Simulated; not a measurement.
The numbers below are computed, except where a source is named.
Exchange energies: the exact (Fock) value of the Kohn-Sham orbitals and density-functional approximations, as 100 (|E| - |E exact|)/|E exact|, negative where the magnitude is too small. Species: Sn4+ [Kr] 4d10; Ra2+ [Rn]; No+ [Rn] 5f14 7s1. Code: a radial shooting solver on a logarithmic mesh with Libxc functionals. Model: non-relativistic Kohn-Sham, exchange-only LDA, spin-polarised, spherical densities, point nucleus. Every spin shell is full or empty, so the densities are truly spherical. Functionals are evaluated on that one density, not self-consistently.

functional           Sn4+      Ra2+       No+
exact (hartree)  -157.643  -400.936  -511.416
LDA                 -4.91     -3.69     -3.35
B88                 -0.01     +0.02     +0.10
revPBE              -0.32     -0.30     -0.22
B86b                -0.05     -0.05     +0.02
G96                 +0.32     +0.43     +0.52
EV93                -0.31     -0.59     -0.53
APBE                +0.26     +0.19     +0.24
r2SCAN              -0.12     -0.23     -0.20
TASK                -2.21     -1.78     -1.62

Timing: 3 timed runs behind this needed 0.18 to 0.33 s of wall time each, on one thread (processor not recorded).
